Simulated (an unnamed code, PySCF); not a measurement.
System: chloroboronic acid, sum formula H2BO2Cl, charge 0, multiplicity 1. 
Coordinates optimised at B3LYP-D3(BJ)/def2-TZVP (unnamed code):
SMILES: OB(O)Cl
```xyz
6

B      0.0685    -0.4158    -0.0765
Cl    -0.2146     1.3021     0.2396
O      1.3650    -0.8133    -0.1844
O     -1.0319    -1.2077    -0.1874
H      1.5072    -1.7491    -0.3562
H     -0.8663    -2.1397    -0.3592
```
Charge 0, spin multiplicity 1.

PBE beside other levels, property by property. Correlated levels leave the core frozen unless marked. UHF or UKS for open shells. No spin-orbit coupling. Non-relativistic. CBS marks a two-point X^-3 extrapolation of the correlation energy; Hartree-Fock from the larger set. The bracket is a focal-point correction in the basis named. Rows marked 298 K are enthalpies with B3LYP-D3(BJ) harmonic zero-point and thermal terms. Atomisation energies are electronic, to ground-state atoms; the column to compare with has the core term from cc-pwCVTZ added, other frozen-core levels have none. Vertical energies are electronic, to the SCF solution reached for that spin. Frequencies are from the unnamed code or PySCF. Anions need diffuse functions, of which def2-TZVPD holds fewer than the aug- sets. The coupled-cluster column (unnamed code) is a level with limits of its own: (a) RI-MP2/CBS(aug-cc-pV(T+d)Z,aug-cc-pV(Q+d)Z)+[CCSD(T)-MP2]/aug-cc-pV(T+d)Z; (b) CCSD(T)/CBS(cc-pV(T+d)Z,cc-pV(Q+d)Z).

```csv
property,PBE/def2-TZVPD (unnamed code),r2SCAN/def2-TZVPD (unnamed code),PBE0/def2-TZVPD (unnamed code),CAM-B3LYP/def2-TZVPD (unnamed code),coupled cluster
vertical triplet-singlet gap (eV),6.89,7.26,7.55,7.80,8.11 (a)
"deprotonation enthalpy (H-O bond), 298 K, to [O-]B(O)Cl + H+ (kcal/mol)",336.5,339.7,341.4,338.4,340.7 (a)
"B-O bond dissociation enthalpy, 298 K, to O[B]Cl + [OH] (HO) (kcal/mol)",139.7,136.7,138.5,140.9,144.8 (b)
"proton affinity at O, enthalpy at 298 K, to OB([OH2+])Cl (kcal/mol)",167.4,168.1,168.3,165.9,167.2 (b)
atomisation energy (kcal/mol),606.5,597.1,590.3,592.2,596.9 (b)
vertical ionisation energy to the doublet (eV),11.30,11.52,11.72,11.81,11.95 (a)
"B-Cl bond dissociation enthalpy, 298 K, to O[B]O + Cl atom (kcal/mol)",120.1,119.5,120.1,118.5,124.0 (a)
"H-O bond dissociation enthalpy, 298 K, to [O]B(O)Cl + H atom (kcal/mol)",106.3,106.1,107.4,110.1,114.8 (a)
```

As the rows show:
- vertical triplet-singlet gap: PBE lies 1.22 eV below coupled cluster.
- deprotonation enthalpy (H-O bond), 298 K, to [O-]B(O)Cl + H+: PBE lies 4.2 kcal/mol below coupled cluster.
- B-O bond dissociation enthalpy, 298 K, to O[B]Cl + [OH] (HO): PBE lies 5.1 kcal/mol below coupled cluster.
- proton affinity at O, enthalpy at 298 K, to OB([OH2+])Cl: PBE lies 0.2 kcal/mol above coupled cluster.
- atomisation energy: PBE lies 9.6 kcal/mol above coupled cluster.
- vertical ionisation energy to the doublet: PBE lies 0.65 eV below coupled cluster.
- B-Cl bond dissociation enthalpy, 298 K, to O[B]O + Cl atom: PBE lies 3.9 kcal/mol below coupled cluster.
- H-O bond dissociation enthalpy, 298 K, to [O]B(O)Cl + H atom: PBE lies 8.5 kcal/mol below coupled cluster.
